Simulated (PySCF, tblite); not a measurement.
Isomers of C8H13OP. Computed values, GFN2-xTB/tblite, gas phase, harmonic and unscaled. This tight-binding method is rough: wavenumbers can miss measured ones by several per cent, in bad cases by 10 to 20. One conformer each.

Electronic energies: PBE0/pcSseg-1 single points on the GFN2-xTB geometries (PySCF, gas phase).

```
                 SMILES  electronic energy, lowest = 0 (kcal/mol)
         C#CCP(C=C)CCCO                                      72.8
 CC=[P@]1(C)C=CC(OC)=C1                                      68.6
C=CC1=C(C)CC[P@@]1(C)=O                                       0.0
      CCC1=C(OC)P1C1CC1                                      70.0
       CCc1coc(C(C)C)p1                                      10.2
```

**Question.** How do GFN2-xTB zero-point energies change the relative energies?

**Answer.** 
| SMILES | ZPE (kcal/mol) | of it from modes above 1550 cm⁻¹ | electronic (kcal/mol) | with ZPE, lowest = 0 (kcal/mol) | lowest mode (cm⁻¹) | rings |
| --- | --- | --- | --- | --- | --- | --- |
| C=CC1=C(C)CC[P@@]1(C)=O | 117.7 | 60.8 | 0.0 | 0.0 | 68 | 1 |
| CCc1coc(C(C)C)p1 | 120.4 | 58.4 | 10.2 | 13.0 | 3 | 1 |
| CC=[P@]1(C)C=CC(OC)=C1 | 115.7 | 58.2 | 68.6 | 66.6 | 63 | 1 |
| CCC1=C(OC)P1C1CC1 | 118.0 | 58.8 | 70.0 | 70.4 | 19 | 2 |
| C#CCP(C=C)CCCO | 116.0 | 62.4 | 72.8 | 71.1 | 46 | 0 |

The zero-point energies span 4.7 kcal/mol, from `CC=[P@]1(C)C=CC(OC)=C1` to `CCc1coc(C(C)C)p1`. The order is unchanged.

**Question.** And how do the electronic energies of GFN2-xTB itself compare?

**Answer.** `C=CC1=C(C)CC[P@@]1(C)=O` 0.0; `CCc1coc(C(C)C)p1` 14.5; `CC=[P@]1(C)C=CC(OC)=C1` 76.8; `CCC1=C(OC)P1C1CC1` 74.7; `C#CCP(C=C)CCCO` 90.0 kcal/mol, lowest = 0. Against the energies above, taken from the same isomer `C=CC1=C(C)CC[P@@]1(C)=O`, the largest difference is 17.2 kcal/mol.

**Question.** What do entropy and thermal enthalpy add at 298.15 K and 1 bar (rigid rotor, harmonic oscillator, one conformer each)?

**Answer.** 
```csv
SMILES,point group,symmetry number,S (cal/(mol K)),H − H(0) (kcal/mol),ZPE + H − H(0) − TS (kcal/mol)
C=CC1=C(C)CC[P@@]1(C)=O,C1,1,106.8,8.18,94.0
CC=[P@]1(C)C=CC(OC)=C1,C1,1,107.9,8.36,91.9
C#CCP(C=C)CCCO,C1,1,113.7,8.84,90.9
```

Not tabulated: `CCc1coc(C(C)C)p1` (lowest mode only 3 cm⁻¹); `CCC1=C(OC)P1C1CC1` (lowest mode only 19 cm⁻¹).

Wall-clock times with 23 atoms in the input, where recorded: PBE0/pcSseg-1 NMR shielding in PySCF (5 runs), 43 s to 2.8 min each. They ran on one thread of Arm Neoverse N1 or Intel Xeon Platinum 8375C (where recorded). Each time covers all that its run computed. Some hosts were shared, so the times are rough.
